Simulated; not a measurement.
All-electron atom: the uranium ion U45+ in [Kr] 4d9 4f1 5d1 (not the ground configuration). All-electron calculation, scalar-relativistic Kohn-Sham, PBE, spin-polarised, spherical densities, finite nucleus; open shells are filled with parallel spins first (spin-orbit coupling, left out, can overturn this in heavy ions); Fermi nuclear charge, rms radius 5.8571 fm. Program: a radial shooting solver on a logarithmic mesh with Libxc functionals.

Local quantities along the radius. ELF = 1/(1 + alpha^2) is the electron localisation function; alpha = (tau - tau_W)/tau_unif compares the Pauli kinetic energy density with that of the uniform gas (summed over spins); r v_xc is r times the local exchange-correlation potential of spin up (hartree bohr); 4 pi r^2 rho is in e/bohr. tau is taken from the large components.

r (bohr)	ELF	alpha	r v_xc	4 pi r^2 rho
0.0009127	1.000	0.02029	-0.1614	19.52
0.001179	0.999	0.02277	-0.1805	27.20
0.001535	0.999	0.02641	-0.2057	37.69
0.001983	0.999	0.03158	-0.2359	50.68
0.002562	0.998	0.03943	-0.2716	66.48
0.003309	0.997	0.05190	-0.3122	84.47
0.004274	0.995	0.07291	-0.3563	103.1
0.005521	0.988	0.1108	-0.4014	119.6
0.00719	0.966	0.1875	-0.4452	130.6
0.009287	0.895	0.3425	-0.4806	132.4
0.012	0.698	0.6571	-0.5064	126.1
0.0155	0.431	1.148	-0.5249	117.9
0.02002	0.337	1.404	-0.5556	119.5
0.02586	0.470	1.062	-0.6514	138.8
0.03367	0.686	0.6771	-0.7858	168.5
0.04349	0.737	0.5971	-0.8776	180.9
0.05618	0.569	0.8710	-0.9038	163.4
0.07258	0.360	1.333	-0.9100	143.7
0.09375	0.499	1.001	-1.055	155.7
0.1211	0.722	0.6203	-1.215	167.0
0.1564	0.612	0.7964	-1.176	125.0
0.2037	0.234	1.808	-1.021	77.02
0.2631	0.555	0.8949	-1.271	80.99
0.3399	0.780	0.5310	-1.356	72.71
0.4391	0.539	0.9247	-1.071	32.05
0.5672	0.103	2.950	-0.7824	7.999
0.7326	0.062	3.896	-0.5700	2.012
0.954	0.013	8.852	-0.5002	0.2859
1.232	0.000	61.81	-0.2280	0.01128

On this mesh the ELF has minima near r = 0.020, 0.073, 0.20 bohr, which separate the shells, and maxima near 0.043 (0.74), 0.14 (0.72), 0.34 (0.78).

The run behind this took 0.34 s of wall time on one thread of Intel Xeon Platinum 8259CL. The host was shared with other jobs, which can slow a run.
